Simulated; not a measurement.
**Energy profile**

The step: C₂H₇GaS ([CH3][Ga]([CH3])[SH]) → C₂H₅Ga ([CH2][Ga][CH3]) + H₂S (still joined by a long Ga–S bond); bonds formed: S2–H4; bonds broken: C3–H4; bonds weakened to dative contacts: Ga1–S2 (atoms numbered as in the saddle structure below).

```xyz
11
angstrom
Ga -0.0860 0.5249 0.0930
S 1.8389 -1.1047 -0.4696
C 0.5632 0.4723 1.8119
H 1.3256 -0.9476 0.8874
C -1.3920 0.4444 -1.3471
H 1.0537 -2.1758 -0.6681
H 1.6355 0.6206 1.9428
H -0.0128 0.8803 2.6404
H -0.9322 0.7742 -2.2800
H -1.7497 -0.5781 -1.4817
H -2.2445 1.0896 -1.1289
```

Electronic energies by CCSD(T) at an estimated basis limit (MP2 extrapolated from triple and quadruple zeta, plus CCSD(T) − MP2 in triple zeta), on PBE0-D4/def2-TZVP structures; C$_{2}$H$_{7}$GaS, singlet; no counterpoise correction. Basis: def2-TZVPP and def2-QZVPP; cores frozen in the correlated methods. Filled d shells of the heavier atoms are correlated. The def2 sets are not built for correlating such inner shells, so the correlated values are less sure here. Extrapolation: Hartree–Fock as exp(−7.88 √X), correlation as X^−2.97.

Problem. Give the profile in eV, counted from the start structure. (Judge from chemistry; the value comes from the calculation.)

Solution. By the calculation:
```csv
point,eV
start structure,0.000
saddle,3.247
end structure,3.045
"separated: C$_{2}$H$_{5}$Ga (linked as [CH2][Ga][CH3]; Ga1, C3, C5, H7, H8, H9, H10, H11; singlet) + H$_{2}$S (S2, H4, H6; singlet)",3.506
```

The T1 diagnostic stays at or below 0.015. The restricted Hartree–Fock reference is unstable towards an unrestricted one at one or more of these structures.

For scale, one of the runs: CCSD(T)/def2-TZVPP, 250 basis functions, launched by `dft run in.yaml --threads 8 --pin off --events-out ev --progress --plain --max-ram 19148MiB`. The run took 100 s on 8 CPU threads of an Arm Neoverse V1 (shared host), with 5.2 GiB of host memory at its peak.
